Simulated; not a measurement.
Isolated molecules relaxed with PBE0-D4/def2-TZVP; ΔE leaves out vibrations. CCSD(T)/CBS is the MP2 limit (def2-TZVPP, def2-QZVPP) plus CCSD(T) − MP2 in def2-TZVPP, frozen cores. This one scheme is used for every species. Functionals use def2-TZVPP. B3LYP here is the variant with VWN-RPA as its local correlation; programs differ in this. Each species was taken in one conformer, which may not be the lowest.

`C[SiH2]O` + `N[Si](O)(O)O` → `C[SiH](O)[Si](O)(O)O` + NH₃  (formal exchange of groups at the Si–H bond)

Problem. Is it downhill or uphill in electronic energy at CCSD(T)/CBS, and by how much? (Best estimate.)

Solution. The program gave: Uphill: ΔE = +87.5 kJ/mol.

Problem. What do these levels give: B3LYP-D4, ωB97X-V, PBE, r2SCAN, PBE0, B3LYP, HF/def2-TZVPP, SCS-MP2/def2-TZVPP, CCSD/def2-TZVPP, CCSD(T)/def2-TZVPP, MP2/CBS(def2), CCSD/CBS(def2)? (An estimate is asked.)

Solution. The calculation gave: B3LYP-D4 80.5, ωB97X-V 83.9, PBE 67.0, r2SCAN 84.8, PBE0 78.6, B3LYP 88.3, HF/def2-TZVPP 114.4, SCS-MP2/def2-TZVPP 96.4, CCSD/def2-TZVPP 93.4, CCSD(T)/def2-TZVPP 89.0, MP2/CBS(def2) 92.7, CCSD/CBS(def2) 91.9 kJ/mol.

Largest T1 diagnostic among the species: 0.012.

In def2-TZVPP, CCSD(T) changes the Hartree–Fock value by −25.5 kJ/mol (the triples alone add −4.4 kJ/mol) and MP2 changes it by −20.3 kJ/mol. From PBE to PBE0 (25 % exact exchange), in def2-TZVPP and without D4, ΔE moves by +11.6 kJ/mol.

Wall times of runs on species here (4 to 15 atoms): PBE0-D4/def2-TZVPP single point (4 runs), 0.46 to 11 s each on 2 to 4 threads, plus one NVIDIA H100 GPU for one of the runs; PBE0-D4/def2-TZVP vibrational analysis (3 runs), 7.5 s to 2.1 min each on 2 to 4 threads. They ran on AMD EPYC 7R13 or AMD EPYC 9R45 (where recorded). Some hosts and some GPUs were shared, and the program was a development build.
